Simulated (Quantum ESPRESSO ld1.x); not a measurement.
Results of a calculation; reference values are marked as such.
Ra V, 84 electrons, occupied as [Hg] 6p4.

Code: ld1.x of Quantum ESPRESSO 7.5. Model: scalar-relativistic Kohn-Sham, PBE, spin-unpolarised, spherical densities, point nucleus.

Energy parts (eV):
total: -679491.9
kinetic: 786242.2
electron-nucleus: -1706532.2
Hartree: 252637.8
exchange-correlation: -11839.6

Orbitals (lengths in bohr, moments of r in powers of bohr; <r^-3> diverges for s and p1/2; r(max) is where P^2 peaks):
\begin{tabular}{lrrrrrr}
orbital & occ. & eigenvalue (eV) & <1/r> & <r^2> & r(max) & <r^-3> \\ \hline
1s & 2 & -104282 & 113.8 & 0.0002957 & 0.008771 & - \\
2s & 2 & -19195.4 & 26.77 & 0.004446 & 0.05161 & - \\
2p & 6 & -16171.2 & 22.83 & 0.003896 & 0.04364 & 39440 \\
3s & 2 & -4789.94 & 9.896 & 0.02850 & 0.1458 & - \\
3p & 6 & -3940.79 & 8.773 & 0.03012 & 0.1476 & 9402 \\
3d & 10 & -3155.59 & 8.180 & 0.02502 & 0.1204 & 1084 \\
4s & 2 & -1203.67 & 4.298 & 0.1333 & 0.3258 & - \\
4p & 6 & -925.958 & 3.816 & 0.1543 & 0.3463 & 2409 \\
4d & 10 & -630.044 & 3.444 & 0.1700 & 0.3502 & 250.5 \\
4f & 14 & -310.230 & 3.087 & 0.1771 & 0.3080 & 54.34 \\
5s & 2 & -279.896 & 1.893 & 0.5973 & 0.6883 & - \\
5p & 6 & -196.967 & 1.635 & 0.7633 & 0.7650 & 528.0 \\
5d & 10 & -106.292 & 1.328 & 1.115 & 0.8799 & 42.69 \\
6s & 2 & -70.0762 & 0.8056 & 2.925 & 1.498 & - \\
6p & 4 & -49.9338 & 0.6626 & 4.183 & 1.771 & 90.53 \\
\end{tabular}

The highest occupied level is 6p at -49.934 eV. Summed over all electrons, <r^2> = 45.40 bohr^2, which gives a Langevin (diamagnetic) susceptibility term of -36 x 10^-6 cm^3/mol.

Cost: the calculation behind this needed 1.2 s on one thread (processor not recorded).
